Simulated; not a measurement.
The numbers below are computed, except where a source is named.
All-electron atom: the ytterbium ion Yb35+ in [Ar] 3d8 4s2 4p5 5p2 (not the ground configuration). Level of theory: Dirac Kohn-Sham, PW91, spin-unpolarised, spherical densities, finite nucleus; open shells fill j = l - 1/2 first; Fermi nuclear charge, rms radius 5.3108 fm (a radial shooting solver on a logarithmic mesh with Libxc functionals).

Unscreened Slater integrals over Kohn-Sham orbitals (eV). Large and small components are both included. Empty in this configuration: 5p3/2.

| integral | value |
|---|---|
| F0(5p1/2,5p1/2) | 32.751 |
| F0(5p1/2,4p3/2) | 38.833 |
| G2(5p1/2,4p3/2) | 4.0823 |
| F0(5p1/2,4p1/2) | 39.246 |
| G0(5p1/2,4p1/2) | 3.2097 |
| F0(5p1/2,4s1/2) | 39.146 |
| G1(5p1/2,4s1/2) | 3.6497 |
| F0(5p1/2,5p3/2) | 32.178 |
| G2(5p1/2,5p3/2) | 16.695 |
| F0(4p3/2,4p3/2) | 54.779 |
| F2(4p3/2,4p3/2) | 28.472 |
| F0(4p3/2,4p1/2) | 55.971 |
| G2(4p3/2,4p1/2) | 28.628 |
| F0(4p3/2,4s1/2) | 55.750 |
| G1(4p3/2,4s1/2) | 37.479 |
| F0(4p3/2,5p3/2) | 37.833 |
| F2(4p3/2,5p3/2) | 14.005 |
| G0(4p3/2,5p3/2) | 3.0794 |
| G2(4p3/2,5p3/2) | 3.9708 |
| F0(4p1/2,4p1/2) | 57.291 |
| F0(4p1/2,4s1/2) | 57.033 |
| G1(4p1/2,4s1/2) | 38.176 |
| F0(4p1/2,5p3/2) | 38.221 |
| G2(4p1/2,5p3/2) | 4.0758 |
| F0(4s1/2,4s1/2) | 56.820 |
| F0(4s1/2,5p3/2) | 38.129 |
| G1(4s1/2,5p3/2) | 3.9290 |
| F0(5p3/2,5p3/2) | 31.651 |
| F2(5p3/2,5p3/2) | 16.664 |

The calculation behind this took 0.13 s (wall time) on one thread (processor not recorded).
